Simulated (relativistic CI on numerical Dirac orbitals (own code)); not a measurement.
Rn: computed level list

Computed by Dirac-Coulomb-Breit CI, orbitals from a KLI potential per configuration, model QED (radiative potential, 1s self-energy scaled to tabulated hydrogen-like ionisation energies), valence Slater integrals scaled by 0.85, configuration energies shifted to the measured levels that pair with them (semi-empirical) (own radial code, finite nucleus).

CI space (outside the closed core [Xe] 4f14 5d10 6s2): 6p⁶, 6p⁵7s, 6p⁵7p, 6p⁵6d, 6p⁵8s, 6p⁴6d², 6p⁵8p, 6p⁵7d, 6p⁵5f, 6p⁵8d, 6p⁵6f, 6p⁵5g, 6p⁵7f, 6p⁵8f. Levels of other configurations are missing.

| No. | Configuration | Term | J | E (eV) | % | Landé g | jj configuration (%) |
| --- | --- | --- | --- | --- | --- | --- | --- |
| 1 | 6p⁶ | ¹S | 0 | 0.0000 | 99 |  | closed (99) |
| 2 | 6p⁵7s | ³P° | 2 | 6.7721 | 99 | 1.500 | 6p3/2^3 7s (99) |
| 3 | 6p⁵7s | ¹P° | 1 | 6.9709 | 63 | 1.185 | 6p3/2^3 7s (98) |
| 4 | 6p⁵7p | ³S | 1 | 8.2494 | 61 | 1.782 | 6p3/2^3 7p1/2 (78) |
| 5 | 6p⁵7p | ³D | 2 | 8.3195 | 50 | 1.129 | 6p3/2^3 7p1/2 (98) |
| 6 | 6p⁵6d | ³P° | 0 | 8.4193 | 97 |  | 6p3/2^3 6d3/2 (97) |
| 7 | 6p⁵7p | ³D | 3 | 8.4358 | 100 | 1.334 | 6p3/2^3 7p3/2 (100) |
| 8 | 6p⁵7p | ¹P | 1 | 8.4818 | 65 | 1.067 | 6p3/2^3 7p3/2 (78) |
| 9 | 6p⁵6d | ³P° | 1 | 8.5185 | 82 | 1.358 | 6p3/2^3 6d3/2 (70) |
| 10 | 6p⁵7p | ³P | 2 | 8.5242 | 73 | 1.370 | 6p3/2^3 7p3/2 (98) |
| 11 | 6p⁵6d | ³F° | 4 | 8.5764 | 99 | 1.250 | 6p3/2^3 6d5/2 (99) |
| 12 | 6p⁵7p | ¹S | 0 | 8.6230 | 64 |  | 6p3/2^3 7p3/2 (98) |
| 13 | 6p⁵6d | ³P° | 2 | 8.6327 | 52 | 1.311 | 6p3/2^3 6d5/2 (87) |
| 14 | 6p⁵6d | ³F° | 3 | 8.6901 | 55 | 1.069 | 6p3/2^3 6d3/2 (100) |
| 15 | 6p⁵6d | ³D° | 3 | 8.7707 | 69 | 1.234 | 6p3/2^3 6d5/2 (100) |
| 16 | 6p⁵6d | ¹D° | 2 | 8.7808 | 40 | 0.982 | 6p3/2^3 6d3/2 (89) |
| 17 | 6p⁵6d | ¹P° | 1 | 8.9482 | 50 | 0.829 | 6p3/2^3 6d5/2 (59) |
| 18 | 6p⁵8s‡ | ³P° | 2 | 9.1192 | 97 | 1.494 | 6p3/2^3 8s (97) |
| 19 | 6p⁵8s‡ | ¹P° | 1 | 9.1824 | 60 | 1.170 | 6p3/2^3 8s (91) |
| 20 | 6p⁵8p‡ | ³S | 1 | 9.5405 | 59 | 1.769 | 6p3/2^3 8p1/2 (79) |
| 21 | 6p⁵8p‡ | ³D | 2 | 9.5609 | 50 | 1.131 | 6p3/2^3 8p1/2 (99) |
| 22 | 6p⁵8p‡ | ³D | 3 | 9.5971 | 100 | 1.334 | 6p3/2^3 8p3/2 (100) |
| 23 | 6p⁵7d‡ | ³P° | 0 | 9.5979 | 94 |  | 6p3/2^3 7d3/2 (94) |
| 24 | 6p⁵8p‡ | ¹P | 1 | 9.6132 | 66 | 1.070 | 6p3/2^3 8p3/2 (79) |
| 25 | 6p⁵8p‡ | ³P | 2 | 9.6270 | 74 | 1.369 | 6p3/2^3 8p3/2 (98) |
| 26 | 6p⁵7d‡ | ³P° | 1 | 9.6415 | 79 | 1.331 | 6p3/2^3 7d3/2 (74) |
| 27 | 6p⁵7d‡ | ³F° | 4 | 9.6581 | 98 | 1.250 | 6p3/2^3 7d5/2 (98) |
| 28 | 6p⁵8p‡ | ¹S | 0 | 9.6878 | 65 |  | 6p3/2^3 8p3/2 (99) |
| 29 | 6p⁵7d‡ | ³P° | 2 | 9.6880 | 50 | 1.292 | 6p3/2^3 7d5/2 (90) |
| 30 | 6p⁵5f‡ | ³D | 1 | 9.7058 | 100 | 0.499 | 6p3/2^3 5f5/2 (100) |

Energies count from the lowest computed level; ° marks odd parity. Filled j subshells are mostly left out of the jj labels. ‡ marks configurations that were not tied to measured data.

The mean weight of the leading LS term, summed over parents, in these 30 levels is 74 %, and that of the leading jj configuration (from the same eigenvectors) 91 %, so jj coupling describes them better and the LS labels are nominal.

Configurations whose levels could be paired with our table of measured levels were shifted onto them, all but the ground configuration, by the median error of their levels; single terms can still be off by 1,000 to 2,000 cm⁻¹ or more, and rates follow the energies as ν³ (E1, M1) or ν⁵ (E2). The others borrow a shift and can be off by several thousand cm⁻¹ or more. The fine structure of a lone outer electron comes out too small, for d and f at times inverted, and misplaced configurations move strength between like terms. 9 of the 10 excited levels that our extract of the measured tables holds in this range could be paired (the sources list more); they are missed by 137 cm⁻¹ on average and 393 at most, after the shifts were fitted to these levels, and levels without a partner can miss by more.

LS names give the leading component of a level, which can be under half, so a name can repeat, a term be missing and a line seem to break the LS rules.

The calculation behind this took 3.1 s of wall time on one thread (processor not recorded).
